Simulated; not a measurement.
## Nudged elastic band run: AlBrClHO

input.yaml

```yaml
crystal:
  periodic: [false, false, false]
  atoms:
    - { symbol: O, position_ang: [0.393341, 1.2294, 0.305679] }
    - { symbol: Al, position_ang: [0.027348, -0.398407, 0.068869] }
    - { symbol: Cl, position_ang: [0.897816, -1.780762, 1.357129] }
    - { symbol: Br, position_ang: [-1.34049, -1.092985, -1.560993] }
    - { symbol: H, position_ang: [0.071985, 1.969154, -0.212184] }
basis:
  gaussian: { orbitals: def2-SVP }
hamiltonian:
  xc: pbe0
  dispersion: d4
neb:
  order_check: false
  images: 2
  f_tol: 0.05
  max_iterations: 60
  initial_path: idpp
  climbing: false
  final_atoms:
    - { symbol: O, position_ang: [0.04834819, 1.31005419, -0.14526785] }
    - { symbol: Al, position_ang: [-0.09327905, -0.36852025, -0.0891288] }
    - { symbol: Cl, position_ang: [0.91832544, -1.50343211, 1.34436869] }
    - { symbol: Br, position_ang: [-1.39816891, -1.36690248, -1.59343375] }
    - { symbol: H, position_ang: [0.57477433, 1.85520065, 0.44196172] }
```

Command:

```bash
$ dft run input.yaml --threads 1 --pin off --max-ram 2048MiB --backend cpu --events-out ev --progress --plain --runs-dir out
```

Output, in part (warnings, iteration lines, the closing report on the highest movable image, with atoms numbered from 0):

```
NEB end point (image 0): max|allowed force component| = 3.565e-3 eV/Å (the criterion of neb.relax_end_points is 1.000e-2)
NEB end point (image 3): max|allowed force component| = 2.555e-3 eV/Å (the criterion of neb.relax_end_points is 1.000e-2)
NEB iter   1: max|band force component| = 8.987e-1 eV/Å  barrier→ = 0.0929 eV  barrier← = 0.0932 eV  Δτ_max = 0.0450 Å  (101 SCF iters)
NEB iter   2: max|band force component| = 2.643e-1 eV/Å  barrier→ = 0.0664 eV  barrier← = 0.0667 eV  Δτ_max = 0.0130 Å  (56 SCF iters)
NEB iter   3: max|band force component| = 6.788e-2 eV/Å  barrier→ = 0.0652 eV  barrier← = 0.0654 eV  Δτ_max = 0.0020 Å  (58 SCF iters)
NEB iter   4: max|band force component| = 2.009e-2 eV/Å  barrier→ = 0.0649 eV  barrier← = 0.0652 eV  Δτ_max = 0.0000 Å  (97 SCF iters)
Total energy: -91200.97841031 eV, -3351.5741383356 hartree
Atom 0 at     0.065498     1.234729    -0.113499 Å, force    -0.092503     0.012823    -0.118437 eV/Å
Atom 1 at    -0.028360    -0.413613     0.000537 Å, force    -0.000199    -0.003200    -0.000107 eV/Å
Atom 2 at     0.994707    -1.524041     1.442871 Å, force     0.005384     0.030471     0.002392 eV/Å
Atom 3 at    -1.318848    -1.489760    -1.469282 Å, force     0.000337    -0.026421     0.004519 eV/Å
Atom 4 at     0.337003     2.119085     0.097872 Å, force     0.086981    -0.013673     0.111633 eV/Å
Dipole moment:     0.112306     0.454858     0.074942 e Å
```

It converged. The dihedral H5–O1–Al2–Br4 jumps by 179° between images 1 and 2, so the path isn't resolved there. No image climbed, so the highest image needn't sit at the top of the path. So few images can step over the top or miss a turn of the path.

Final band (atoms are numbered from 1 in the order of the input):

```json
{"image": "0", "path coordinate (Å)": "0.00", "energy (eV)": "0.000", "dihedral H5–O1–Al2–Br4 (°)": "0"}
{"image": "1", "path coordinate (Å)": "0.42", "energy (eV)": "0.064", "dihedral H5–O1–Al2–Br4 (°)": "-1"}
{"image": "2", "path coordinate (Å)": "0.83", "energy (eV)": "0.065", "dihedral H5–O1–Al2–Br4 (°)": "-179"}
{"image": "3", "path coordinate (Å)": "1.25", "energy (eV)": "0.000", "dihedral H5–O1–Al2–Br4 (°)": "180"}
```

Time of the run: 16 s on 1 thread of AMD EPYC 9R45 96-Core Processor (Zen 5) (shared host), peak memory 0.2 GiB.
